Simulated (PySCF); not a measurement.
Ligand exchange on a metal centre used in film growth or etching (Ti F-CH3). All species are isolated molecules in the gas phase. One relaxed conformer stands for each flexible species; it need not be the lowest.

The charge on the central atom (meta-Löwdin) from two functionals at the same geometries (BP86-D3(BJ)/def2-SVP), both in PySCF: PBE-D3(BJ)/def2-TZVP and TPSSh-D3(BJ)/def2-TZVP. 

```json
[
 {"species": "0 of 4 F replaced by CH3 ([Ti(F)4])", "PBE-D3(BJ)/def2-TZVP (e)": "1.54", "TPSSh-D3(BJ)/def2-TZVP (e)": "1.66"},
 {"species": "1 of 4 F replaced by CH3", "PBE-D3(BJ)/def2-TZVP (e)": "1.44", "TPSSh-D3(BJ)/def2-TZVP (e)": "1.54"},
 {"species": "2 of 4 F replaced by CH3 ([Ti(F)2(CH3)2])", "PBE-D3(BJ)/def2-TZVP (e)": "1.36", "TPSSh-D3(BJ)/def2-TZVP (e)": "1.45"},
 {"species": "3 of 4 F replaced by CH3 ([Ti(F)(CH3)3])", "PBE-D3(BJ)/def2-TZVP (e)": "1.28", "TPSSh-D3(BJ)/def2-TZVP (e)": "1.38"},
 {"species": "4 of 4 F replaced by CH3 ([Ti(CH3)4])", "PBE-D3(BJ)/def2-TZVP (e)": "1.21", "TPSSh-D3(BJ)/def2-TZVP (e)": "1.30"}
]
```

Over these rows, drawn at random from the members with no instability flagged (it was tested for open shells, ions and some series alone), PBE minus TPSSh-D3(BJ): mean -0.10 e, from -0.11 e to -0.09 e.
